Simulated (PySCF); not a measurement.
Someone meant to run TPSS/6-31G (PySCF) on C$_{2}$H$_{9}$AlO$_{2}$, singlet, at a GFN2-xTB geometry (such geometries of metal compounds can be far from the true shape).

The PySCF input:
```python
from pyscf import gto, scf, dft

mol = gto.Mole()
mol.atom = '''
    Al   -0.69386615    0.68673956    0.75396072
    H    -0.10625638    0.33796241    2.15248280
    H    -2.13102819    0.18587813    0.42762060
    O    -0.19140499    2.08897003    0.04049712
    H     0.02022885    2.95183984   -0.28401528
    C     1.16108399   -0.58331283   -1.31153516
    O     0.25313495   -0.65848512   -0.23908883
    C    -0.01774288   -1.96861864    0.19440464
    H     0.77224232   -1.11093576   -2.18822891
    H     1.27841191    0.47305516   -1.54240533
    H     2.12992990   -1.00895739   -1.03164229
    H     0.89378340   -2.45853715    0.54896113
    H    -0.46558734   -2.56064194   -0.60905933
    H    -0.72535083   -1.86956799    1.01631411
'''
mol.basis = '6-31g'
mol.verbose = 4
mol.build()

mf = dft.RKS(mol)
mf.xc = ',tpss'
mf.kernel()
```

What the program printed (banner, timings and long lists left out):

```
PySCF version 2.14.0

[INPUT] verbose = 4
[INPUT] num. atoms = 14
[INPUT] num. electrons = 50
[INPUT] charge = 0
[INPUT] spin (= nelec alpha-beta = 2S) = 0
[INPUT] symmetry False subgroup None
[INPUT] Mole.unit = angstrom
[INPUT] Symbol           X                Y                Z      unit          X                Y                Z       unit  Magmom
[...]
nuclear repulsion = 251.023372330414
number of shells = 45
number of NR pGTOs = 170
number of NR cGTOs = 67
basis = 6-31g
ecp = {}

******** <class 'pyscf.dft.rks.RKS'> ********
method = RKS
initial guess = minao
damping factor = 0
level_shift factor = 0
DIIS = <class 'pyscf.scf.diis.CDIIS'>
diis_start_cycle = 1
diis_space = 8
diis_damp = 0
SCF conv_tol = 1e-09
SCF conv_tol_grad = None
SCF max_cycles = 50
direct_scf = True
direct_scf_tol = 1e-13
XC library pyscf.dft.libxc version 7.1.2
    S. Lehtola, C. Steigemann, M. J. T. Oliveira, and M. A. L. Marques,  SoftwareX 7, 1–5 (2018)
XC functionals = ,tpss
    J. Tao, J. P. Perdew, V. N. Staroverov, and G. E. Scuseria,  Phys. Rev. Lett. 91, 146401 (2003)
    J. P. Perdew, J. Tao, V. N. Staroverov, and G. E. Scuseria,  J. Chem. Phys. 120, 6898 (2004)
radial grids:
    Treutler-Ahlrichs [JCP 102, 346 (1995); DOI:10.1063/1.469408] (M4) radial grids

becke partition: Becke, JCP 88, 2547 (1988); DOI:10.1063/1.454033
pruning grids: <function nwchem_prune>
grids dens level: 3
symmetrized grids: False
atomic radii adjust function: <function treutler_atomic_radii_adjust>
small_rho_cutoff = 0
Set gradient conv threshold to 3.16228e-05
Initial guess from minao.
tot grids = 163856
init E= -426.67553888059
[...]
cycle= 1 E= -423.558384611237  delta_E= 3.12  |g|= 3.42  |ddm|= 9.64
[...]
cycle= 2 E= -410.984324685284  delta_E= 12.6  |g|= 7.25  |ddm|= 11.4
[...]
cycle= 3 E= -426.012943328068  delta_E=  -15  |g|= 2.02  |ddm|= 6.05
[...]
cycle= 4 E= -426.305641023594  delta_E= -0.293  |g|= 1.66  |ddm|= 4.45
[...]
cycle= 5 E= -426.836548095804  delta_E= -0.531  |g|= 0.798  |ddm|= 3.43
[...]
cycle= 6 E= -426.954627108392  delta_E= -0.118  |g|= 0.451  |ddm|= 1.52
[...]
cycle= 7 E= -426.981876966616  delta_E= -0.0272  |g|= 0.151  |ddm|= 0.332
[...]
cycle= 8 E= -426.989441717621  delta_E= -0.00756  |g|= 0.058  |ddm|= 0.338
[...]
cycle= 9 E= -426.990091149609  delta_E= -0.000649  |g|= 0.00999  |ddm|= 0.101
[...]
cycle= 10 E= -426.990122537795  delta_E= -3.14e-05  |g|= 0.00489  |ddm|= 0.028
[...]
cycle= 11 E= -426.990129498803  delta_E= -6.96e-06  |g|= 0.00128  |ddm|= 0.00849
[...]
cycle= 12 E= -426.990129817697  delta_E= -3.19e-07  |g|= 0.000561  |ddm|= 0.00271
[...]
cycle= 13 E= -426.990129917407  delta_E= -9.97e-08  |g|= 5.77e-05  |ddm|= 0.00119
[...]
cycle= 14 E= -426.990129918569  delta_E= -1.16e-09  |g|= 3.95e-05  |ddm|= 0.000209
[...]
cycle= 15 E= -426.990129918956  delta_E= -3.87e-10  |g|= 6e-06  |ddm|= 6.16e-05
[...]
Extra cycle  E= -426.990129918851  delta_E= 1.05e-10  |g|= 2.32e-05  |ddm|= 4.55e-05
converged SCF energy = -426.990129918851
```

**Question.** Diagnose this run.

**Answer.** A comma was put ahead of the name, which keeps the correlation part alone. The run ends without an error, but with the wrong result: -426.99013 Eh against -474.48152 Eh for the correct input (47.49 Eh). Signs: functional in use ,tpss in place of tpss. Mend: 'tpss'.
```diff
 mf = dft.RKS(mol)
-mf.xc = ',tpss'
+mf.xc = 'tpss'
 mf.kernel()
```
